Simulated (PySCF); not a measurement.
**Worked example: dipole moment from atomic charges**

B(Cl)3(NH3) (BCl₃H₃N), SMILES ClB(Cl)Cl.N (of its parts, which are bonded in the computed structure), neutral, multiplicity 1. Atoms are numbered in the order given.

```xyz
8

B      0.0000     0.0000    -0.0985
Cl    -1.5313    -0.8841     0.3670
Cl     0.0000     1.7682     0.3670
Cl     1.5313    -0.8841     0.3670
N      0.0000     0.0000    -1.7179
H      0.8329     0.4809    -2.0673
H     -0.8329     0.4809    -2.0673
H      0.0000    -0.9617    -2.0673
```

The structure is a stationary point at PBE0-D3(BJ)/def2-SVP. The structure was generated by enumeration; whether it is a known compound was not checked.

Charges (e) from PySCF with M06-2X/def2-TZVP:

```csv
atom,ESP fit,IAO
B1,0.146,0.114
Cl2,-0.154,-0.202
Cl3,-0.151,-0.202
Cl4,-0.154,-0.202
N5,-1.373,-0.456
H6,0.563,0.316
H7,0.563,0.316
H8,0.561,0.316
```

The dipole moment of the full density is 6.18 D.

Q: What dipole moment does each set of point charges give, and which comes closer to that of the density?

A: 
μ = Σ q r, and 1 e Å = 4.8032 D.
ESP fit: Σ q r = (0.000, 0.007, -1.312) e Å, |μ| = 6.30 D.
IAO: Σ q r = (0.000, 0.000, -1.410) e Å, |μ| = 6.77 D.
ESP fit comes closer in size. Point charges leave out the atoms' own dipoles (lone pairs, polarised bonds); fits to the potential absorb them, partitions of the density don't.
